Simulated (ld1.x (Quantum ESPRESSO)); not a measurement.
Pseudopotential generation for actinium: RRKJ, PBEsol, scalar-relativistic.

ld1.x (Quantum ESPRESSO) 7.5 input, shortened:

```
&input
   title='Ac', zed=89., rel=1, dft='PBESOL', iswitch=3,
   config='[Rn] 5f0 6d1 7s1.5 7p0.5'
 /
 &inputp
   pseudotype=2, tm=.false., lloc=-1, rcloc=3.05,
   nlcc=.true., new_core_ps=.true., rcore=1.20
 /
4
6S  1  0   2.00   0.00  2.15  2.15  0.0
6P  2  1   6.00   0.00  2.40  2.40  0.0
6D  3  2   1.00   0.00  3.85  3.85  0.0
5F  4  3   0.00   0.00  1.30  1.30  0.0
 &test
   configts(1)='5f0 6s2 6p6 6d1 7s1.5 7p0.5'
 /
```

Occupied shells without a wave of their own: 7p, 7s. They enter only through the test configuration that unscreens the potential, and ld1.x also counts them in the model core charge.

All-electron outer shells of the reference configuration (PBEsol, scalar-relativistic, ld1.x):

```json
{"shell": "5p", "level (eV)": "-175.74", "outermost node (bohr)": "0.43", "outermost maximum (bohr)": "0.75"}
{"shell": "5d", "level (eV)": "-80.78", "outermost node (bohr)": "0.45", "outermost maximum (bohr)": "0.86"}
{"shell": "6s", "level (eV)": "-41.32", "outermost node (bohr)": "0.83", "outermost maximum (bohr)": "1.45"}
{"shell": "6p", "level (eV)": "-20.80", "outermost node (bohr)": "0.95", "outermost maximum (bohr)": "1.75"}
{"shell": "7s", "level (eV)": "-4.37", "outermost node (bohr)": "1.90", "outermost maximum (bohr)": "3.71"}
{"shell": "6d", "level (eV)": "-2.76", "outermost node (bohr)": "1.17", "outermost maximum (bohr)": "2.62"}
{"shell": "7p", "level (eV)": "-1.49", "outermost node (bohr)": "2.39", "outermost maximum (bohr)": "5.14"}
{"shell": "5f", "level (eV)": "-0.61", "outermost node (bohr)": "0.47", "outermost maximum (bohr)": "1.27"}
```

Problem. Is a potential produced?

Solution. No. ld1.x (Quantum ESPRESSO) 7.5 stopped with "compute_phi: phi has nodes before r_c": the RRKJ expansion in Bessel functions gave a pseudo-wave with a node inside its radius. Before that it printed "This function has    1 nodes for 0 < r <    2.141".

Timing: the run behind this lasted 0.16 s of wall time on one thread (processor not recorded).
